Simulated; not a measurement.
Consider the redistribution: `CO[SiH](F)N=C=O` + `[Cl][GeH2][Cl]` → `CO[SiH2]F` + `O=C=[N][GeH]([Cl])[Cl]`.

Isolated molecules relaxed with PBE0-D4/def2-TZVP; ΔE leaves out vibrations. CBS: MP2 limit from def2 TZ/QZ plus the TZ coupled-cluster correction, frozen cores. DFT in def2-TZVPP. For Ge outer-core shells are correlated without core-valence functions, which leaves a few kJ/mol of doubt a bond. Scalar relativity is left out up to krypton. One conformer a species, not always the lowest.

Question: Is it downhill or uphill in electronic energy at CCSD(T)/CBS, and by how much? (Estimate.)

Answer: Computed: Uphill: ΔE = +64.6 kJ/mol.

Question: What do these levels give: r2SCAN-D4, r2SCANh-D4, ωB97X-V, PBE-QIDH, PBE, CCSD/def2-SVP? (An estimate is asked.)

Answer: Computed: r2SCAN-D4 68.3, r2SCANh-D4 69.2, ωB97X-V 64.3, PBE-QIDH 64.7, PBE 64.7, CCSD/def2-SVP 58.1 kJ/mol.

Largest T1 diagnostic among the species: 0.014.

At CCSD(T), def2-SVP lies −9.1 kJ/mol from the extrapolated value and def2-TZVPP −4.7 kJ/mol. In def2-TZVPP, CCSD(T) changes the Hartree–Fock value by −9.3 kJ/mol (the triples alone add −2.7 kJ/mol) and MP2 changes it by −11.0 kJ/mol.

Wall-clock times of runs on species here: PBE0-D4/def2-TZVP vibrational analysis (4 runs), 29 s to 2.1 min each. They ran on 2 to 4 threads of AMD EPYC 7B13 or AMD EPYC 7R13 (where recorded), plus one NVIDIA H100 GPU for one of the runs. Some shared hosts and GPUs; development build.
